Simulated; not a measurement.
Cost and result for the atomization energy of `[OH][Ge]1([OH])[CH2][CH2]1` (11 atoms, 11 bonds).

Z-matrix (Å, degrees):
```
Ge
O 1 1.762
C 1 1.916 2 122.9
O 1 1.772 2 107.0 3 151.6
C 1 1.902 2 119.4 3 -58.0
H 2 0.961 1 110.6 3 -120.6
H 3 1.086 1 119.4 2 4.0
H 3 1.086 1 121.0 2 151.7
H 4 0.960 1 111.6 2 -137.8
H 5 1.085 1 119.6 2 2.8
H 5 1.085 1 119.9 2 -143.6
```

Total charge 0; spin multiplicity 1. Correlated methods include outer-core shells of Ge, which these sets cover unevenly. Scalar relativity is left out up to krypton. All single points use the PBE0-D4/def2-TZVP geometry. It is one conformer, not always the lowest. Program: an electronic-structure code. All runs use 4 threads of an Arm Neoverse V1 on a shared host. Times are those of one run each, without the atoms' runs, and a repeat can differ threefold. Electronic energies, without spin–orbit coupling; frozen cores. CCSD(T)/CBS adds CCSD(T) − MP2 in def2-TZVPP to the MP2 limit, and its time is that of the two runs behind it. T1 = 0.011. With those shells the extrapolation isn't a true limit. B3LYP takes the VWN-RPA correlation (the form of Gaussian; ORCA's B3LYP/G).

CCSD(T)/CBS is a level of theory with its own doubt, some kJ/mol a heavy atom from the limit and from the frozen cores, so smaller differences don't rank the functionals.

```tsv
level	functions	wall time
PBE-D4/def2-TZVPP (with forces)	256	2.8 s
PBE0-D4/def2-TZVPP	256	3.4 s
r2SCAN-D4/def2-TZVPP (with forces)	256	5.5 s
B3LYP-D4/def2-TZVPP (with forces)	256	5.5 s
B2PLYP/def2-TZVPP	256	6.5 s
ωB97X-V/def2-TZVPP	256	9 s
ωB97M-V/def2-TZVPP (with forces)	256	13 s
MP2/def2-QZVPP	497	29 s
CCSD(T)/def2-TZVPP	256	4.9 min
CCSD(T)/CBS(def2)	–	5.3 min
```

Task: What atomization energy does each give, and how far from CCSD(T)/CBS? (Estimate.)

Result: Computed: 
```
                             level  atomization (kJ/mol)  difference from CCSD(T)/CBS  per bond
   PBE-D4/def2-TZVPP (with forces)                4166.8                         66.3       6.0
                PBE0-D4/def2-TZVPP                4071.3                        -29.2      -2.7
r2SCAN-D4/def2-TZVPP (with forces)                4091.2                         -9.3      -0.8
 B3LYP-D4/def2-TZVPP (with forces)                4047.1                        -53.4      -4.8
                 B2PLYP/def2-TZVPP                4029.2                        -71.3      -6.5
                ωB97X-V/def2-TZVPP                4087.8                        -12.7      -1.1
  ωB97M-V/def2-TZVPP (with forces)                4076.6                        -23.9      -2.2
                    MP2/def2-QZVPP                4150.0                         49.5       4.5
                CCSD(T)/def2-TZVPP                3994.6                       -105.9      -9.6
                 CCSD(T)/CBS(def2)                4100.5                          0.0       0.0
```

In def2-TZVPP, CCSD(T) changes the Hartree–Fock value by +1168.4 kJ/mol (the triples alone add +73.2 kJ/mol) and MP2 changes it by +1261.5 kJ/mol; breaking electron pairs costs correlation energy, which Hartree–Fock lacks. The D4 term adds +33.3 kJ/mol with B3LYP and +17.4 kJ/mol with PBE0; it sums over pairs of atoms, weighted by their polarisabilities, and B3LYP, whose exchange is more repulsive, gets the larger term. From PBE to PBE0 (25 % exact exchange), in def2-TZVPP and without D4, the atomization energy moves by −92.3 kJ/mol: exact exchange takes away binding that semilocal exchange gives to molecules.

For some Ge, Se and Sn compounds the MP2-based and the directly extrapolated limit differ by 10 to 25 kJ/mol.
